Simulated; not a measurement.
Two members of one family (Cr(III)(chelate)3), computed with an electronic-structure code in the gas phase. HOMO and LUMO are taken over both spins. Binding counts from free atoms in the multiplicity of their measured ground term, without zero-point energy. Names give formal oxidation states. The structures are stationary points that may keep the symmetry of their start. Remarks come from the PBE and PBE0 runs and from stability tests at other levels; not every state was tested.

First: Cr(OAc)3 (quartet, charge 0, PBE-D4/def2-SVP geometry).

```xyz
22

Cr   -0.0157    0.0130    0.0143
O     0.3101   -0.0012    2.0056
C     0.6964   -1.2217    1.9032
C     1.1855   -1.9890    3.0940
O     0.6701   -1.7456    0.7311
H     0.6479   -1.6640    4.0037
H     2.2643   -1.7705    3.2397
H     1.0693   -3.0745    2.9275
O    -0.2505    1.9826   -0.3506
C     1.0192    2.0737   -0.5135
C     1.6680    3.3702   -0.8903
O     1.7044    0.9968   -0.3671
H     1.1198    4.2161   -0.4350
H     1.6175    3.4864   -1.9929
H     2.7302    3.3727   -0.5864
O    -1.9158   -0.6559   -0.0952
C    -1.7522   -0.8241   -1.3578
C    -2.8394   -1.3927   -2.2171
O    -0.6067   -0.5084   -1.8438
H    -3.8283   -1.0653   -1.8460
H    -2.8020   -2.4995   -2.1515
H    -2.6920   -1.0991   -3.2719
```

```tsv
level	HOMO (eV)	LUMO (eV)	gap (eV)	binding per atom (eV)
PBE-D4/def2-SVP	-5.50	-2.74	2.76	4.91
PBE-D4/def2-TZVP	-5.43	-2.67	2.76	4.84
r2SCAN-D4/def2-TZVP	-6.23	-2.54	3.69	4.69
PBE0-D4/def2-SVP	-8.25	-1.94	6.31	4.71
PBE0-D4/def2-TZVP	-8.13	-1.62	6.51	4.66
```

Metal–donor distances: 6 × O 2.02 Å. Remarks: spin-contaminated (⟨S²⟩ up to 1.75) (doublet).

Second: fac-Cr(formylacetonate)3 (quartet, charge 0, PBE-D4/def2-SVP geometry).

```xyz
34

Cr   -0.507    0.313   -0.241
O    -1.281    0.041   -2.025
C    -0.615   -0.014   -3.111
C     0.778    0.077   -3.271
C     1.674    0.252   -2.188
C     3.162    0.324   -2.438
O     1.319    0.359   -0.964
H    -1.225   -0.156   -4.035
H     1.183    0.002   -4.289
H     3.552    1.288   -2.052
H     3.420    0.225   -3.508
H     3.669   -0.477   -1.861
O    -2.317    0.324    0.520
C    -2.957   -0.710    0.904
C    -2.518   -2.044    0.894
C    -1.239   -2.437    0.428
C    -0.836   -3.893    0.458
O    -0.360   -1.635   -0.038
H    -3.987   -0.515    1.287
H    -3.206   -2.813    1.269
H    -0.611   -4.233   -0.574
H    -1.617   -4.543    0.895
H     0.102   -3.999    1.039
O    -0.628    2.254   -0.509
C    -0.311    3.135    0.357
C     0.207    2.924    1.644
C     0.452    1.637    2.184
C     1.020    1.493    3.576
O     0.222    0.539    1.569
H    -0.469    4.193    0.036
H     0.431    3.807    2.258
H     0.317    0.904    4.200
H     1.214    2.467    4.061
H     1.964    0.911    3.526
```

Task: What does the change do? Estimate second minus first.

Result: 
```json
{"level": "PBE-D4/def2-SVP", "Δ HOMO (eV)": "0.85", "Δ LUMO (eV)": "-0.15", "Δ gap (eV)": "-1.00", "Δ binding per atom (eV)": "0.09"}
{"level": "PBE-D4/def2-TZVP", "Δ HOMO (eV)": "0.78", "Δ LUMO (eV)": "-0.30", "Δ gap (eV)": "-1.08", "Δ binding per atom (eV)": "0.08"}
{"level": "r2SCAN-D4/def2-TZVP", "Δ HOMO (eV)": "1.04", "Δ LUMO (eV)": "-0.15", "Δ gap (eV)": "-1.19", "Δ binding per atom (eV)": "0.07"}
{"level": "PBE0-D4/def2-SVP", "Δ HOMO (eV)": "1.85", "Δ LUMO (eV)": "0.12", "Δ gap (eV)": "-1.73", "Δ binding per atom (eV)": "0.12"}
{"level": "PBE0-D4/def2-TZVP", "Δ HOMO (eV)": "1.70", "Δ LUMO (eV)": "-0.26", "Δ gap (eV)": "-1.96", "Δ binding per atom (eV)": "0.10"}
```

Metal–donor distances: 6 × O 1.96 Å. Remarks: spin-contaminated (⟨S²⟩ up to 1.75) (doublet).

Wall times with 22 to 34 atoms in the input: PBE-D4/def2-SVP single point (2 runs), 3.7 to 4.3 s each; PBE0-D4/def2-SVP single point (2 runs), 4.1 to 5 s each; PBE-D4/def2-TZVP single point (3 runs), 4.2 to 8 s each; PBE0-D4/def2-TZVP single point (3 runs), 4.5 to 7.5 s each; r2SCAN-D4/def2-TZVP single point (3 runs), 6 to 10 s each; PBE-D4/def2-SVP relaxation (2 runs), 20 to 24 s each. They ran on one NVIDIA H100 GPU, with 2 threads of AMD EPYC 7R13. Launch command: `dft run in.yaml --threads 2 --pin off --events-out ev --progress --plain --max-ram 22528MiB --backend cuda --devices 0, --max-vram 18GiB`. Each time covers all that its run computed. The hosts and some GPUs were shared, and the program was a development build.
